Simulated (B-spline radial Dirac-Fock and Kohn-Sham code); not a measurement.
**Conversion-electron coefficients: Db, 1350 keV**

Z = 105 (dubnium), transition energy 1350 keV. Calculated with an atomic code on a B-spline grid, using a Dirac-Hartree-Slater potential of the neutral atom with a Latter tail (no hole, which puts coefficients of high multipoles low close above an edge), finite nucleus with surface currents. Subshells that would emit electrons below 1 keV are left out, and so is internal pair formation.

```tsv
subshell	electron energy (keV)	E2	E5	M2	M3	M5
K	1188.35	0.00970	0.0586	0.0832	0.123	0.250
L1	1318.05	0.00190	0.0200	0.0182	0.0308	0.0834
L2	1318.93	0.000881	0.0246	0.00369	0.00788	0.0309
L3	1326.57	7.37e-05	0.00140	0.000143	0.000912	0.0115
M1	1341.57	0.000467	0.00542	0.00455	0.00789	0.0225
M2	1342.00	0.000245	0.00720	0.00104	0.00225	0.00909
M3	1343.83	2.22e-05	0.000445	4.40e-05	0.000289	0.00381
M4	1344.51	3.02e-07	3.62e-05	7.50e-07	5.88e-06	0.000106
M5	1344.85	1.73e-07	4.18e-06	1.42e-07	3.84e-07	2.07e-05
total		0.0136	0.123	0.113	0.178	0.425
```

Q: For a pure E5 transition, what fraction of decays emits a photon?

A: 1/(1 + α) = 0.891 with the total α = 0.123; the total includes the outer subshells that are not listed, and pair formation is not counted.
